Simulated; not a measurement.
Q: These are the eigenvalues of the occupied orbitals of an atom or ion with whole-number occupations (eV). Method: Dirac Kohn-Sham, relativistic LDA (MacDonald-Vosko exchange, VWN5 correlation), spin-unpolarised, spherical densities, finite nucleus; Fermi nuclear charge, rms radius of each element as measured or else 0.836 A^(1/3) + 0.57 fm; computed with a radial shooting solver on a logarithmic mesh with Libxc functionals.

1s1/2: -121513.0
2s1/2: -25778.67
2p1/2: -25044.55
2p3/2: -21054.73
3s1/2: -9087.756
3p1/2: -8760.306
3p3/2: -7798.036
3d3/2: -7292.311
3d5/2: -7093.386
4s1/2: -4466.163
4p1/2: -4321.068

Which element is it, and in what charge state? The configuration may be excited. Open shells, if any, fill j = l - 1/2 first.

A: Z = 93, neptunium, charge +61: Np61+ in [Ar] 3d10 4s2 4p2. The list shows which subshells hold electrons but not how many an open one holds; the 1s level, -4465.5 hartree, gives Z - s = 94.5 by -(Z - s)^2/2, which with screening and relativity narrows Z to a few neighbours, and the depths of the outer levels then fix element, charge and occupations together.

The run behind this took 0.08 s on one thread (processor not recorded).
